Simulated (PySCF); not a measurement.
The numbers below are computed, except where a source is named.
GeBH3O6F

The system: GeBH3O6F, a small molecule (built as: Ge site whose three back bonds go to OH, F, OB(OH)2; end group OO); neutral, doublet. The structure, one conformer, was relaxed in the gas phase by PBE0-D3(BJ)/def2-SVP. No frequency run checks that it is a minimum.

SMILES: [O][O][Ge]([OH])([F])[O]B(O)O

```csv
atom,x (Å),y (Å),z (Å)
Ge1,0.052,0.487,1.037
O2,-0.671,0.257,2.593
F3,1.644,1.110,1.161
O4,0.079,-0.999,0.126
B5,0.467,-1.021,-1.200
O6,0.758,0.168,-1.785
O7,0.544,-2.192,-1.876
O8,-0.976,1.800,0.222
O9,-1.841,2.268,1.080
H10,-1.352,0.945,2.691
H11,1.023,0.098,-2.707
H12,0.313,-2.948,-1.326
```

EPR values by unrestricted B3LYP, IGLO-III on B F O, def2-TZVP-core on Ge, pcH-1 on H (-core: s and p functions uncontracted, three tight s functions added).

(1) Predict g and the largest hyperfine couplings. Where does the spin sit?

(2) How do the isotropic couplings move with BHandHLYP?

Results:

(1) g = 2.0020, 2.0076, 2.0317. The spin sits on O9 (71 %, bonded to 1 O), O8 (31 %, bonded to 1 Ge + 1 O) by Mulliken populations.
| atom | isotope | isotropic (MHz) | dipolar, principal values (MHz) |
| --- | --- | --- | --- |
| O9 | 17O | -51.1 | -228.6, 112.7, 115.9 |
| O8 | 17O | -29.8 | -117.2, 55.5, 61.6 |
| F3 | 19F | 5.8 | -5.3, -4.6, 9.9 |
| H10 | 1H | 0.5 | -6.1, -5.2, 11.3 |
| Ge1 | 73Ge | 10.2 | -0.7, -0.2, 0.9 |
| H11 | 1H | 0.0 | -0.8, -0.8, 1.6 |

(2) O9 -51.1 to -85.1 MHz, O8 -29.8 to -47.5 MHz, F3 5.8 to 2.9 MHz, H10 0.5 to 1.0 MHz.

Hyperfine couplings lack scalar relativity, which matters from Cu on.

The 2 runs behind this took 14 min in all, one thread each of Arm Neoverse V2 on a shared host, launched as `OMP_NUM_THREADS=1 python cluster_run.py task.json out`.
